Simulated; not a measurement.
Values are calculated unless marked as measured or tabulated.
All-electron atom: Pu4+ in [Xe] 4f14 5d10 5f4 6s1.5 6p6 7p0.5 (fractional occupations, a model configuration).

Code: a radial shooting solver on a logarithmic mesh with Libxc functionals. Model: Dirac Kohn-Sham, PBEsol, spin-unpolarised, spherical densities, finite nucleus; open shells are shared between the two j in proportion to 2j + 1; Fermi nuclear charge, rms radius 5.8948 fm.

Energy parts (hartree):
| part | energy |
|---|---|
| total | -29658.5178 |
| kinetic | 36688.3086 |
| electron-nucleus | -76738.6374 |
| Hartree | 10880.9740 |
| exchange-correlation | -489.1630 |

Orbitals (lengths in bohr, moments of r in powers of bohr; r(max) is where P^2 peaks; r(90%) holds 90 % of the orbital's charge):
orbital      occ.  eigenvalue (hartree)  r(90%)      <r^2>       <r^4>    r(max)
1s1/2           2             -4478.948  0.0246  0.0002467   1.752e-07  0.007820
2s1/2           2             -844.8428  0.0867   0.003619  0.00002349   0.04701
2p1/2           2             -816.3781  0.0749   0.002478  0.00001331   0.03331
2p3/2           4             -659.8802  0.0889   0.003640  0.00002606   0.04251
3s1/2           2             -216.0325   0.211    0.02342   0.0008345    0.1328
3p1/2           2             -202.8381   0.203    0.02097   0.0007032    0.1227
3p3/2           4             -166.5793   0.229    0.02706    0.001147    0.1409
3d3/2           4             -145.4416   0.204    0.02025   0.0007214    0.1081
3d5/2           6             -138.1689   0.211    0.02186   0.0008288    0.1130
4s1/2           2             -56.98583   0.443     0.1081     0.01675    0.2952
4p1/2           2             -50.95701   0.445     0.1074     0.01693    0.2907
4p3/2           4             -41.39597   0.497     0.1345     0.02633    0.3259
4d3/2           4             -31.73592   0.503     0.1331     0.02727    0.3132
4d5/2           6             -29.98848   0.519     0.1416     0.03077    0.3232
4f5/2           6             -17.27666   0.523     0.1334     0.03155    0.2734
4f7/2           8             -16.81259   0.530     0.1376     0.03344    0.2777
5s1/2           2             -14.08173   0.902     0.4574      0.2928    0.6096
5p1/2           2             -11.69031   0.943     0.4937      0.3470    0.6254
5p3/2           4              -9.35468    1.05     0.6174      0.5431    0.6974
5d3/2           4              -5.82565    1.20     0.7684      0.8848    0.7488
5d5/2           6              -5.47489    1.23     0.8198       1.008    0.7720
6s1/2         1.5              -3.39440    1.94      2.103       6.217     1.278
6p1/2           2              -2.66019    2.14      2.534       9.189     1.380
6p3/2           4              -2.22752    2.41      3.221       14.81     1.555
5f5/2     1.71429              -1.72578    1.87      1.703       5.281    0.9563
5f7/2     2.28571              -1.67900    1.91      1.772       5.730    0.9734
6d3/2           0              -1.33027    3.15      5.340       42.33     1.931
6d5/2           0              -1.28459    3.25      5.683       47.84     1.995
7s1/2           0              -1.20156    4.08      9.444       122.4     2.756
7p1/2    0.166667              -0.99234    4.60      11.96       196.7     3.102
7p3/2    0.333333              -0.89628    5.04      14.44       284.2     3.448

The highest occupied level is 7p3/2 at -24.389 eV. The configuration is held as typed, so some empty levels lie below it. Summed over all electrons, <r^2> = 51.93 bohr^2, which gives a Langevin (diamagnetic) susceptibility term of -41.1 x 10^-6 cm^3/mol.

The run behind this needed 0.29 s (wall time) on one thread (processor not recorded).
